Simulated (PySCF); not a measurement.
B(H)3(SMe2) cation (C₂H₉BS), SMILES B.S(C)C (of its parts, which are bonded in the computed structure), charge +1, multiplicity 2. Atoms are numbered in the order given.

```xyz
13

B      1.5095     0.3356     0.8587
H      2.3178    -0.5377     0.9188
H      1.8030     1.5341     0.5380
H      1.5478     1.2397     1.7676
C     -0.0255    -1.4268    -0.9079
S     -0.2256    -0.1520     0.3807
C     -0.9987     1.2571    -0.4802
H      0.5468    -1.0241    -1.7535
H     -1.0339    -1.7369    -1.2108
H      0.5017    -2.2671    -0.4367
H     -0.4059     1.5384    -1.3602
H     -1.0573     2.0818     0.2431
H     -2.0123     0.9440    -0.7630
```
Charge +1, spin multiplicity 2.

Geometry optimised at B3LYP-D3(BJ)/def2-SVP. The multiplicity is an assumed one; no other spin state was optimised. The isomer is the one that the SMILES or the coordinates give; other isomers of the formula were not compared.

These are B3LYP-D3(BJ)/def2-SVP (PySCF) values and carry that method's errors.

Frequencies are harmonic and unscaled.

| mode | ν (cm⁻¹) | IR (km/mol) | moving atoms (share of kinetic energy) |
|---|---|---|---|
| 1 | 141 | 15.1 | H 94 % |
| 2 | 167 | 0.2 | H 96 % |
| 3 | 181 | 1.4 | H 89 % |
| 4 | 208 | 5.8 | H 39 %, S 32 %, C 18 %, B 11 % |
| 5 | 230 | 3.5 | H 42 %, C 27 %, B 20 %, S 11 % |
| 6 | 248 | 0.4 | C 48 %, H 35 %, S 13 % |
| 7 | 594 | 36.1 | H 62 %, B 16 %, C 15 % |
| 8 | 603 | 5.4 | H 48 %, B 25 %, C 22 % |
| 9 | 638 | 9.7 | H 65 %, B 24 %, C 9 % |
| 10 | 676 | 37.9 | H 38 %, C 27 %, S 24 %, B 11 % |
| 11 | 689 | 3.7 | H 53 %, B 20 %, C 15 %, S 12 % |
| 12 | 723 | 1.9 | C 36 %, S 33 %, H 26 % |
| 13 | 866 | 19.6 | H 81 %, B 17 % |
| 14 | 925 | 2.2 | H 84 %, C 14 % |
| 15 | 980 | 2.4 | H 81 %, C 16 % |
| 16 | 1007 | 3.4 | H 79 %, C 14 % |
| 17 | 1051 | 18.4 | H 73 %, C 21 % |
| 18 | 1102 | 48.5 | H 92 % |
| 19 | 1326 | 0.0 | H 87 %, C 12 % |
| 20 | 1352 | 2.2 | H 87 %, C 13 % |
| 21 | 1427 | 0.1 | H 96 % |
| 22 | 1434 | 22.8 | H 95 % |
| 23 | 1438 | 35.2 | H 96 % |
| 24 | 1445 | 20.7 | H 96 % |
| 25 | 1955 | 33.4 | H 97 % |
| 26 | 2192 | 2.5 | H 90 %, B 10 % |
| 27 | 2729 | 6.4 | H 90 %, B 10 % |
| 28 | 3061 | 0.9 | H 98 % |
| 29 | 3063 | 3.7 | H 98 % |
| 30 | 3184 | 8.1 | H 90 %, C 10 % |
| 31 | 3190 | 10.6 | H 90 %, C 10 % |
| 32 | 3192 | 7.0 | H 90 %, C 10 % |
| 33 | 3194 | 2.3 | H 90 %, C 10 % |
